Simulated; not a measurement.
`CSBO` + H₂ → `BSC` + H₂O  (hydrogenolysis of a B–O bond)

Isolated molecules relaxed with PBE0-D4/def2-TZVP; ΔE leaves out vibrations. CCSD(T)/CBS adds triple-zeta CCSD(T) − MP2 to the extrapolated MP2 energy (def2 sets, frozen cores). This one scheme is used for every species. Each species was taken in one conformer, which may not be the lowest.

```tsv
species	HF/CBS(def2) energy (Eh)
`CSBO`	-538.02300
H₂	-1.13356
`BSC`	-463.05751
H₂O	-76.06721
```

(1) Work out ΔE.

(2) What do rigid-rotor, harmonic-oscillator terms from PBE0-D4/def2-TZVP frequencies (298.15 K, 1 bar) make of the CCSD(T)/CBS value? (An estimate is asked.)

Largest T1 diagnostic among the species: 0.014.

Answers

(1) ΔE = (-463.05751) + (-76.06721) − (-538.02300) − (-1.13356) = 0.03184 Eh = +83.6 kJ/mol. CCSD(T)/CBS gives +87.7 kJ/mol.

(2) The program gave: ΔZPE = +11.4 kJ/mol, ΔH = +97.6 kJ/mol, ΔS = 28 J/(mol·K), ΔG = +89.1 kJ/mol. Modes under 50 cm⁻¹ make the entropy rough.

From r2SCAN to r2SCAN0 (25 % exact exchange), in def2-TZVPP and without D4, ΔE moves by −3.2 kJ/mol. Leaving LDA and LC-ωPBE aside and taking each functional with its dispersion term where it has one, the values, not all of them listed here, spread over 7.0 kJ/mol, from HSE06-D4 to r2SCAN-D4. LDA lies +9.4 kJ/mol from PBE without D4. In def2-TZVPP, CCSD(T) changes the Hartree–Fock value by +6.0 kJ/mol (the triples alone add +2.6 kJ/mol) and MP2 changes it by +10.6 kJ/mol.

Wall-clock times of runs on species here (2 to 9 atoms): PBE0-D4/def2-TZVPP single point (4 runs), 0.05 to 2.4 s each; LC-wPBE/def2-TZVPP single point, 2.3 s; PBE0-D4/def2-TZVP relaxation (4 runs), 0.15 to 72 s each; PBE0-D4/def2-TZVP vibrational analysis (4 runs), 0.15 s to 1.7 min each. They ran on 2 threads of Arm Neoverse V2 (where recorded). Some hosts were shared with other jobs. The program was a development build.
